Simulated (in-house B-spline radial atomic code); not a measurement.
Ionisation energies with and without relativity, with size and susceptibility from the Dirac run. Dirac energy differences include first-order Breit, QED and recoil terms. NIST's values go from ground level to ground level; the uncertainty of those that are theory runs from under 0.1 % in few-electron ions to several per cent in heavy many-electron ones. Computed with an all-electron radial atomic-structure program (B-spline basis): non-relativistic Hartree-Fock and Dirac-Hartree-Fock, averages of the configuration (point nuclei without relativity, finite nuclei with it).

For ions that NIST doesn't list, the configuration is carried over from the isoelectronic series.

```
 ion           configuration     configuration after  ionisation non-relativistic (eV)  ionisation Dirac Breit and QED (eV)  tabulated value (eV)  radius at density 0.001 (bohr)  diamagnetic susceptibility (10⁻⁶ cm³/mol)
 F3+            [He] 2s2 2p2            [He] 2s2 2p1                             85.18                                85.17                87.175                           2.236                                    -2.8289
Ti3+                [Ar] 3d1            [Ne] 3s2 3p6                             42.41                                42.21              43.26717                           2.759                                     -10.24
Br3+       [Ar] 3d10 4s2 4p2       [Ar] 3d10 4s2 4p1                             45.21                                45.30                47.782                           3.309                                    -15.952
La3+       [Kr] 4d10 5s2 5p6       [Kr] 4d10 5s2 5p5                                 ?                                    ?                     ?                               ?                                          ?
Dy3+                [Xe] 4f9                [Xe] 4f8                                 ?                                    ?                     ?                               ?                                          ?
Fr3+  [Xe] 4f14 5d10 6s2 6p4  [Xe] 4f14 5d10 6s2 6p3                             40.35                                41.45                  39.1                           3.783                                    -39.873
Cn3+       [Rn] 5f14 6d7 7s2       [Rn] 5f14 6d6 7s2                             53.24                                47.65                     -                           3.677                                    -45.611
```

(1) Fill in the row of La3+.

(2) Fill in the row of Dy3+.

## Answers

(1) ionisation non-relativistic (eV): 49.51; ionisation Dirac Breit and QED (eV): 49.91; tabulated value (eV): 49.95; radius at density 0.001 (bohr): 3.513; diamagnetic susceptibility (10⁻⁶ cm³/mol): -30.961.

(2) ionisation non-relativistic (eV): 45.76; ionisation Dirac Breit and QED (eV): 40.59; tabulated value (eV): 41.23; radius at density 0.001 (bohr): 3.177; diamagnetic susceptibility (10⁻⁶ cm³/mol): -26.947.

Cost: 28 timed runs behind this took 0.02 to 1.9 s of wall time each (median 0.51 s), on one thread (processor not recorded).
